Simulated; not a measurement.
Series: octahedral metal halide clusters. All species are isolated molecules in the gas phase. Each species was relaxed from one start; no search for lower structures was made at this level. Multiplicities of some members were assumed. In the def2 sets, heavy atoms carry core potentials.

The HOMO–LUMO gap from two functionals at the same geometries (PBE-D3(BJ)/def2-SVP), both: PBE-D3(BJ)/def2-SVPD and PBE0-D3(BJ)/def2-SVPD.

| species | PBE-D3(BJ)/def2-SVPD (eV) | PBE0-D3(BJ)/def2-SVPD (eV) |
|---|---|---|
| [Nb6Cl12(H2O)6]2+ | 1.29 | 2.34 |
| [Ta6Cl12(H2O)6]2+ | 1.47 | 2.61 |
| [Re6Se8(H2O)6]2+ | 2.54 | 3.94 |

Over these rows, drawn at random from the members with no instability flagged (it was tested for open shells, ions and some series alone), PBE minus PBE0-D3(BJ): mean -1.20 eV, from -1.40 eV to -1.06 eV.
